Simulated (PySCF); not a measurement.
How methods differ on the ionisation energy of Hs⁸⁹⁺

Hs⁸⁹⁺ [Ar] 3d1 [3d3/2^1, M_J = 3/2] → Hs⁹⁰⁺ [Ar], as a difference of total energies. All numbers are calculated (PySCF 2.14, the two-component X2C-1e Hamiltonian, in an uncontracted even-tempered set (14 s from 41 bohr⁻², ratio 2.8; 13 p from 53 bohr⁻², ratio 2.8; 8 d from 53 bohr⁻², ratio 2.8; 3 f from 160 bohr⁻², ratio 3)). Correlated levels: [Ne] frozen; the 58 highest virtual spinors dropped. "Screened" scales the spin-orbit matrix elements by Boettger's factors to mimic the two-electron term; Breit and QED terms are absent.

```
                    method  ionisation energy (eV)
           GHF (spin-free)                 13334.9
          GMP2 (spin-free)                 13334.7
 GHF (screened spin-orbit)                 13602.4
GMP2 (screened spin-orbit)                 13602.4
```

Breit and QED terms and the two-electron picture change are absent.

The spin-free rows lack the spin-orbit shift.

For comparison: 13600 ± 300 eV (theoretical estimate listed by NIST; NIST Atomic Spectra Database, ionization energies).
